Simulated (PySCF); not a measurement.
Species: C8H6O2P2.
Atom-mapped SMILES: `[CH:1]#[C:2][c:3]1[p:4][cH:5][p:6][cH:7][c:8]1[C:9](=[O:10])[O:11][CH3:12]`

Geometry (GFN2-xTB, Å), atoms numbered from 1 in this order:
```
atom  x, y, z in Å
C1    -0.9699   -2.3008    1.3819
C2    -1.0805   -1.1955    0.9220
C3    -1.2877    0.0920    0.3782
P4    -2.7869    0.8574    0.8850
C5    -2.7641    2.3533    0.0245
P6    -1.6534    3.0266   -1.1196
C7    -0.4196    1.8091   -1.1971
C8    -0.3410    0.6145   -0.5072
C9     0.8864   -0.2034   -0.7779
O10    1.2646   -0.5185   -1.8761
O11    1.5322   -0.5010    0.3531
C12    2.7023   -1.2934    0.2169
H13   -0.8424   -3.2642    1.7767
H14   -3.6287    2.9813    0.2248
H15    0.3999    2.0228   -1.8742
H16    3.3830   -0.8463   -0.5107
H17    2.4359   -2.2971   -0.1202
H18    3.1610   -1.3302    1.2015
```

NICS = −σ at a ghost point: NICS(0) at the centroid of the ring atoms, NICS(1) 1 Å to either side along the normal of their mean plane, zz for the tensor component along that normal. Level: GIAO PBE0/pcSseg-1 (PySCF, non-relativistic, gas phase) on the GFN2-xTB geometry, one conformer.

Ring bond lengths (Å), with Mayer bond orders in brackets: C3–P4 1.758 (1.27), P4–C5 1.726 (1.33), C5–P6 1.731 (1.30), P6–C7 1.735 (1.31), C7–C8 1.382 (1.48), C8–C3 1.398 (1.31).

What do the NICS probes read (ppm)?

| ring | type | NICS(0) | NICS(1), two faces | NICS(1)zz, two faces | rms pucker (Å) | centre to ring atoms, mean (Å) |
| --- | --- | --- | --- | --- | --- | --- |
| C3–P4–C5–P6–C7–C8 | 6-membered ring with 2 P; formal bonds all aromatic | -6.7 | -9.7 / -9.6 | -22.9 / -22.9 | 0.01 | 1.61 |

What can be read from them?

- C3–P4–C5–P6–C7–C8: mean NICS(1)zz -22.9 ppm, shielded.

How equal are the bonds by HOMA? HOMA = 1 − mean of α(R − Ropt)² over the ring bonds, with Krygowski's 1993 parameters (CC: Ropt 1.388 Å, α 257.7 Å⁻²; CP: Ropt 1.698 Å, α 118.91 Å⁻²).

- C3–P4–C5–P6–C7–C8: HOMA 0.86; the largest term is that of C3–P4, α(R − Ropt)² = 0.43.

What is the mean of the two in-plane components of NICS at the first NICS(1) probe listed for ring C3–P4–C5–P6–C7–C8, 1 Å off the ring?

The isotropic value is a third of the trace: (3 × -9.7 − (-22.9))/2 = -3.1 ppm.

List the ring angles and the Hirshfeld charges of the ring atoms.

- C3–P4–C5–P6–C7–C8: C3 126.7° (-0.046 e), P4 102.8° (+0.141 e), C5 132.5° (-0.166 e), P6 102.3° (+0.129 e), C7 128.7° (-0.097 e), C8 126.9° (+0.001 e); sum 719.9° against 720° for a flat convex ring.

How shielded are the nuclei of the rings and their hydrogens (means over atoms taken as equivalent)?

| atoms | environment | σ isotropic (ppm) | principal values of the symmetric part, first atom (ppm) |
| --- | --- | --- | --- |
| C3 | substituted aromatic carbon | 32.3 | -116.1, 34.7, 178.4 |
| P4 | phosphorus bonded to 2 C | 26.3 | -324.9, -100.1, 503.8 |
| C5 | aromatic CH carbon | -10.6 | -237.0, 14.4, 190.7 |
| P6 | phosphorus bonded to 2 C | 58.8 | -284.9, -75.6, 536.9 |
| C7 | aromatic CH carbon | 24.8 | -131.3, 24.5, 181.2 |
| C8 | substituted aromatic carbon | 39.2 | -60.1, 15.6, 162.0 |
| H14 | aromatic hydrogen | 20.71 | 14.6, 21.0, 26.5 |
| H15 | aromatic hydrogen | 22.19 | 18.3, 19.7, 28.6 |

The run took about 2.9 min of CPU time (one thread, shared machine). This is the whole shielding run at PBE0/pcSseg-1, SCF included.
